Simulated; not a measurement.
Results of a calculation; reference values are marked as such.
Ionisation ladder of curium, from Cm to Cm21+. Each ion is in the ground configuration listed by NIST, and IE = E(next ion) - E(this ion). Code: a radial shooting solver on a logarithmic mesh with Libxc functionals. Model: non-relativistic Kohn-Sham, PBE, spin-polarised, spherical densities, point nucleus; open shells are filled with parallel spins first (spin-orbit coupling, left out, can overturn this in heavy ions); relativity is left out, which matters for an element this heavy.

species	configuration	E (hartree)	IE, Delta-SCF (eV)	-e(HOMO) (eV)	HOMO	IE, NIST (eV)	kind	error (eV)
Cm	[Rn] 5f7 6d1 7s2	-28397.2183	7.568	3.295	7s down	5.992	exp.	+1.576
Cm+	[Rn] 5f7 7s2	-28396.9402	1.313	8.995	7s down	12.4	semi-emp.	-11.087
Cm2+	[Rn] 5f8	-28396.8920	27.706	20.545	5f down	20.1	semi-emp.	+7.606
Cm3+	[Rn] 5f7	-28395.8738	47.660	39.570	5f up	37.7	semi-emp.	+9.960
Cm4+	[Rn] 5f6	-28394.1223	64.593	55.944	5f up	51	theory	+13.593
Cm5+	[Rn] 5f5	-28391.7485	82.561	73.414	5f up	69	theory	+13.461
Cm6+	[Rn] 5f4	-28388.7145	90.190	88.796	6p down	97	theory	-6.810
Cm7+	[Hg] 5f5 6p4	-28385.4000	105.80	99.280	6p down	112	theory	-6.2
Cm8+	[Hg] 5f5 6p3	-28381.5121	124.94	117.87	6p up	128	theory	-3.1
Cm9+	[Hg] 5f5 6p2	-28376.9208	147.01	132.04	6p up	144	theory	+3.0
Cm10+	[Hg] 5f4 6p2	-28371.5182	168.29	148.82	6p up	167	theory	+1.3
Cm11+	[Hg] 5f3 6p2	-28365.3336	190.29	166.15	6p up	190	theory	+0.3
Cm12+	[Hg] 5f2 6p2	-28358.3406	212.97	183.98	6p up	213	theory	0.0
Cm13+	[Hg] 5f1 6p2	-28350.5142	210.12	202.30	6p up	235	theory	-24.9
Cm14+	[Hg] 5f1 6p1	-28342.7924	225.79	217.95	6p up	253	theory	-27.2
Cm15+	[Hg] 5f1	-28334.4946	274.41	255.29	6s down	272	theory	+2.4
Cm16+	[Hg]	-28324.4103	284.37	275.89	6s	311	theory	-26.6
Cm17+	[Xe] 4f14 5d10 6s1	-28313.9600	303.10	294.48	6s up	332	theory	-28.9
Cm18+	[Xe] 4f14 5d10	-28302.8214	468.79	454.41	5d	460	theory	+8.8
Cm19+	[Xe] 4f14 5d9	-28285.5937	497.76	483.22	5d down	489	theory	+8.8
Cm20+	[Xe] 4f14 5d8	-28267.3013	527.03	512.35	5d down	518	theory	+9.0
Cm21+	[Xe] 4f14 5d7	-28247.9332	556.57	541.76	5d down	550	theory	+6.6

Reference values: NIST Atomic Spectra Database (exp. = measured, semi-emp. = semi-empirical, theory = theoretical value adopted there). Errors are taken from the NIST values before rounding. The ionisation energy per charge of the ion left behind rises most, in proportion, at Cm2+ ([Rn] 5f8), from 0.656 to 9.235 eV. Against the entries that are not theoretical the mean signed error is +0.3 % and the largest -89.4 %. Relativity is left out here, which matters for elements this heavy. Open shells are spherical and high-spin; term and fine-structure splittings are not resolved. Where the value falls from one ion to the next, the NIST configurations are not the lowest of this model.

Run times: 23 timed runs behind this took 0.23 to 0.36 s of wall time each (median 0.27 s), on one thread (processor not recorded).
